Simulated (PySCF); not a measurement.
C5H15N2Si, charge -1, singlet, at a GFN2-xTB geometry (a state made from the parent by changing its charge); DF-HF/pcseg-1 run with PySCF.

Input for PySCF:
```python
from pyscf import gto, scf

mol = gto.Mole()
mol.atom = '''
    C     2.29618440   -1.76606014   -0.47763372
    N     0.91914744   -1.41160923   -0.34858901
    Si    0.36712297    0.10767999   -0.00712792
    C     0.96323174    1.60038230   -1.08888956
    C     0.64355278    0.83646948    1.78734513
    N    -1.38004612    0.07099562   -0.26720564
    C    -2.13866191    1.23304123    0.05475740
    C    -2.04811734   -1.12876322    0.11965152
    H     2.36682378   -2.78863450   -0.87933118
    H     2.87310816   -1.11234416   -1.15891742
    H     2.84506939   -1.76258222    0.48383413
    H     2.02839579    1.47636324   -1.27434198
    H     0.83170217    2.58144812   -0.63537066
    H     0.46877905    1.60895134   -2.05679259
    H     1.70425429    0.94893872    2.00778353
    H     0.23421134    0.15389324    2.53105988
    H     0.17454430    1.80750688    1.94527015
    H    -2.34818346    1.33069090    1.13959641
    H    -1.60315891    2.12202650   -0.26908459
    H    -3.11537615    1.21085083   -0.45706184
    H    -2.29316955   -1.14988648    1.19928929
    H    -2.99394630   -1.24538605   -0.43303819
    H    -1.38362305   -1.95547870   -0.10392647
'''
mol.basis = 'pcseg-1'
mol.charge = -1
mol.verbose = 4
mol.build()

mf = scf.RHF(mol)
mf = mf.density_fit(auxbasis='def2-universal-jkfit')
mf.kernel()
```

The log (banner, timings and long lists left out):

```
PySCF version 2.14.0

[INPUT] verbose = 4
[INPUT] num. atoms = 23
[INPUT] num. electrons = 74
[INPUT] charge = -1
[INPUT] spin (= nelec alpha-beta = 2S) = 0
[INPUT] symmetry False subgroup None
[INPUT] Mole.unit = angstrom
[INPUT] Symbol           X                Y                Z      unit          X                Y                Z       unit  Magmom
[INPUT]  1 C      2.296184400000  -1.766060140000  -0.477633720000 AA    4.339159647499  -3.337369984111  -0.902596918657 Bohr   0.0
[INPUT]  2 N      0.919147440000  -1.411609230000  -0.348589010000 AA    1.736936929695  -2.667554839608  -0.658737758933 Bohr   0.0
[INPUT]  3 Si     0.367122970000   0.107679990000  -0.007127920000 AA    0.693761867337   0.203485690196  -0.013469816638 Bohr   0.0
[INPUT]  4 C      0.963231740000   1.600382300000  -1.088889560000 AA    1.820244183088   3.024284241602  -2.057703048298 Bohr   0.0
[INPUT]  5 C      0.643552780000   0.836469480000   1.787345130000 AA    1.216138500902   1.580698228757   3.377592785775 Bohr   0.0
[INPUT]  6 N     -1.380046120000   0.070995620000  -0.267205640000 AA   -2.607909206069   0.134162277844  -0.504945478539 Bohr   0.0
[INPUT]  7 C     -2.138661910000   1.233041230000   0.054757400000 AA   -4.041485282939   2.330110224997   0.103476489293 Bohr   0.0
[INPUT]  8 C     -2.048117340000  -1.128763220000   0.119651520000 AA   -3.870380843573  -2.133053345282   0.226108603188 Bohr   0.0
[INPUT]  9 H      2.366823780000  -2.788634500000  -0.879331180000 AA    4.472648729308  -5.269755466513  -1.661695102991 Bohr   0.0
[INPUT] 10 H      2.873108160000  -1.112344160000  -1.158917420000 AA    5.429387548653  -2.102025818659  -2.190036524788 Bohr   0.0
[INPUT] 11 H      2.845069390000  -1.762582220000   0.483834130000 AA    5.376401952483  -3.330797667828   0.914313995417 Bohr   0.0
[INPUT] 12 H      2.028395790000   1.476363240000  -1.274341980000 AA    3.833112515321   2.789922183976  -2.408157331236 Bohr   0.0
[INPUT] 13 H      0.831702170000   2.581448120000  -0.635370660000 AA    1.571689318506   4.878229951573  -1.200676534984 Bohr   0.0
[INPUT] 14 H      0.468779050000   1.608951340000  -2.056792590000 AA    0.885864017434   3.040477380352  -3.886774690135 Bohr   0.0
[INPUT] 15 H      1.704254290000   0.948938720000   2.007783530000 AA    3.220573854715   1.793234289795   3.794160989112 Bohr   0.0
[INPUT] 16 H      0.234211340000   0.153893240000   2.531059880000 AA    0.442595287867   0.290816076022   4.783009978075 Bohr   0.0
[INPUT] 17 H      0.174544300000   1.807506880000   1.945270150000 AA    0.329840923604   3.415692971467   3.676027821792 Bohr   0.0
[INPUT] 18 H     -2.348183460000   1.330690900000   1.139596410000 AA   -4.437423629634   2.514641357451   2.153525107438 Bohr   0.0
[INPUT] 19 H     -1.603158910000   2.122026500000  -0.269084590000 AA   -3.029531274056   4.010048914069  -0.508496179441 Bohr   0.0
[INPUT] 20 H     -3.115376150000   1.210850830000  -0.457061840000 AA   -5.887207698502   2.288176446402  -0.863721699590 Bohr   0.0
[INPUT] 21 H     -2.293169550000  -1.149886480000   1.199289290000 AA   -4.333462406692  -2.172970521540   2.266328302224 Bohr   0.0
[INPUT] 22 H     -2.993946300000  -1.245386050000  -0.433038190000 AA   -5.657738538655  -2.353438553854  -0.818323580577 Bohr   0.0
[INPUT] 23 H     -1.383623050000  -1.955478700000  -0.103926470000 AA   -2.614668624135  -3.695319185421  -0.196392565393 Bohr   0.0

nuclear repulsion = 495.621338222054
number of shells = 54
number of NR pGTOs = 324
number of NR cGTOs = 191
basis = pcseg-1
ecp = {}

******** <class 'pyscf.df.df_jk.DFRHF'> ********
method = DFRHF
initial guess = minao
damping factor = 0
level_shift factor = 0
DIIS = <class 'pyscf.scf.diis.CDIIS'>
diis_start_cycle = 1
diis_space = 8
diis_damp = 0
SCF conv_tol = 1e-09
SCF conv_tol_grad = None
SCF max_cycles = 50
direct_scf = False
Set gradient conv threshold to 3.16228e-05
Initial guess from minao.
******** <class 'pyscf.df.df.DF'> ********
auxbasis = def2-universal-jkfit
init E= -596.829226767975
  HOMO = -0.214959981093348  LUMO = 0.0771356451820009  gap/eV = 7.94833
cycle= 1 E= -595.668266638589  delta_E= 1.16  |g|= 0.648  |ddm|= 4.42
  HOMO = 0.00499195330236724  LUMO = 0.272222482430282  gap/eV = 7.27171
cycle= 2 E= -595.763642285975  delta_E= -0.0954  |g|= 0.361  |ddm|= 1.32
  HOMO = -0.117607068787335  LUMO = 0.278213805419466  gap/eV = 10.77083
cycle= 3 E= -595.794031627544  delta_E= -0.0304  |g|= 0.0924  |ddm|= 0.572
  HOMO = -0.106261630923714  LUMO = 0.279930661408102  gap/eV = 10.50883
cycle= 4 E= -595.796535488224  delta_E= -0.0025  |g|= 0.0184  |ddm|= 0.141
  HOMO = -0.105652525472911  LUMO = 0.280217129500078  gap/eV = 10.50005
cycle= 5 E= -595.796644665641  delta_E= -0.000109  |g|= 0.00473  |ddm|= 0.0281
  HOMO = -0.104999500419334  LUMO = 0.280135808117061  gap/eV = 10.48007
cycle= 6 E= -595.796655177711  delta_E= -1.05e-05  |g|= 0.00138  |ddm|= 0.0119
  HOMO = -0.105076150081032  LUMO = 0.280171721373672  gap/eV = 10.48313
cycle= 7 E= -595.796656306049  delta_E= -1.13e-06  |g|= 0.000518  |ddm|= 0.00421
  HOMO = -0.10506938149046  LUMO = 0.280171150017266  gap/eV = 10.48293
cycle= 8 E= -595.796656466369  delta_E= -1.6e-07  |g|= 0.000177  |ddm|= 0.0016
  HOMO = -0.105056064609133  LUMO = 0.280169609908667  gap/eV = 10.48252
cycle= 9 E= -595.796656492983  delta_E= -2.66e-08  |g|= 4.75e-05  |ddm|= 0.000789
  HOMO = -0.105050387784283  LUMO = 0.280170234762486  gap/eV = 10.48239
cycle= 10 E= -595.796656495164  delta_E= -2.18e-09  |g|= 1.57e-05  |ddm|= 0.000227
  HOMO = -0.105046929019311  LUMO = 0.280170100912959  gap/eV = 10.48229
cycle= 11 E= -595.796656495373  delta_E= -2.09e-10  |g|= 5.15e-06  |ddm|= 7.03e-05
  HOMO = -0.105046293671586  LUMO = 0.280170165833106  gap/eV = 10.48227
Extra cycle  E= -595.796656495389  delta_E= -1.57e-11  |g|= 2.42e-06  |ddm|= 1.44e-05
converged SCF energy = -595.796656495389
```
